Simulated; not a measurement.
Values are calculated unless marked as measured or tabulated.
Ionisation ladder of lithium, from Li to Li2+. Each ion is in the ground configuration listed by NIST, and IE = E(next ion) - E(this ion), with E = 0 for the bare nucleus. Code: a radial shooting solver on a logarithmic mesh with Libxc functionals. Model: Dirac Kohn-Sham, PBE, spin-unpolarised, spherical densities, finite nucleus; Fermi nuclear charge, rms radius 2.444 fm.

species,configuration,"IE, Delta-SCF (eV)",-e(HOMO) (eV),HOMO,"IE, NIST (eV)",kind,error (eV)
Li,[He] 2s1,5.296,2.874,2s1/2,5.392,exp.,-0.095
Li+,[He],79.266,60.414,1s1/2,75.640,theory,+3.626
Li2+,1s1,118.22,98.921,1s1/2,122.45,theory,-4.2

Reference values: NIST Atomic Spectra Database (exp. = measured, semi-emp. = semi-empirical, theory = theoretical value adopted there). The ionisation energy per charge of the ion left behind rises most, in proportion, at Li+ ([He]), from 5.296 to 39.633 eV. Spin polarisation and multiplet splitting are left out, so open shells lie too high by an amount that depends on their filling.

Beside tabulated values, note that spin-unpolarised runs miss the spin-polarisation part of the exchange energy of open shells.

Run times: 3 timed runs behind this took 0.03 s of wall time each, on one thread (processor not recorded).
